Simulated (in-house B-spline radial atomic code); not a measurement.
Successive ionisation energies of berkelium; each step leads to the configuration of the next row (after the last: [Kr] 4d10 4f6). NIST's values go from ground level to ground level; the uncertainty of those that are theory runs from under 0.1 % in few-electron ions to several per cent in heavy many-electron ones. Computed with a radial B-spline atomic code at the basis-set limit: non-relativistic Hartree-Fock, average of the configuration, point nuclei.

This level leaves out relativity, spin-orbit splitting included, which matters for heavy ions.

```
  ion           configuration  ionisation energy (eV)  tabulated value (eV)  computed minus tabulated (eV)  highest orbital  largest mean radius (bohr)
Bk34+  [Kr] 4d10 4f14 5s2 5p1                  1115.5                  1240                         -124.5               5p                     0.63426
Bk35+      [Kr] 4d10 4f14 5s2                  1208.7                  1360                         -151.3               5s                     0.62191
Bk36+      [Kr] 4d10 4f14 5s1                  1247.5                  1410                         -162.5               5s                     0.61824
Bk37+          [Kr] 4d10 4f14                  1696.9                  1550                          146.9               4f                     0.33486
Bk38+          [Kr] 4d10 4f13                  1768.2                  1630                          138.2               4f                     0.33347
Bk39+          [Kr] 4d10 4f12                  1840.5                  1720                          120.5               4f                     0.33207
Bk40+          [Kr] 4d10 4f11                  1913.9                  1800                          113.9               4f                     0.33067
Bk41+          [Kr] 4d10 4f10                  1988.2                  1890                           98.2               4f                     0.32927
Bk42+           [Kr] 4d10 4f9                  2063.7                  1970                           93.7               4f                     0.32786
Bk43+           [Kr] 4d10 4f8                  2140.1                  2050                           90.1               4f                     0.32645
Bk44+           [Kr] 4d10 4f7                  2217.5                  2140                           77.5               4f                     0.32505
```

Time and hardware: 12 timed runs behind this took 0.05 to 0.16 s of wall time each (median 0.08 s), on one thread (processor not recorded).
